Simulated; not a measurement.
Results of a calculation; reference values are marked as such.
All-electron atom: Ra2+ in [Rn]. Code: a radial shooting solver on a logarithmic mesh with Libxc functionals. Model: scalar-relativistic Kohn-Sham, r2SCAN, spin-unpolarised, spherical densities, finite nucleus; meta-GGA in the generalised Kohn-Sham scheme; Fermi nuclear charge, rms radius 5.7211 fm.

X-ray form factor f0, the Fourier transform of the density (f0(0) = 86):

| sin(theta)/lambda (1/angstrom) | f0 (electrons) |
|---|---|
| 0.05 | 84.961 |
| 0.1 | 82.124 |
| 0.15 | 78.165 |
| 0.2 | 73.807 |
| 0.25 | 69.557 |
| 0.3 | 65.642 |
| 0.4 | 58.850 |
| 0.5 | 53.037 |
| 0.6 | 47.924 |
| 0.8 | 39.605 |
| 1 | 33.345 |
| 1.25 | 27.257 |
| 1.5 | 22.496 |
| 2 | 16.523 |

The run behind this needed 0.13 s on one thread (processor not recorded).
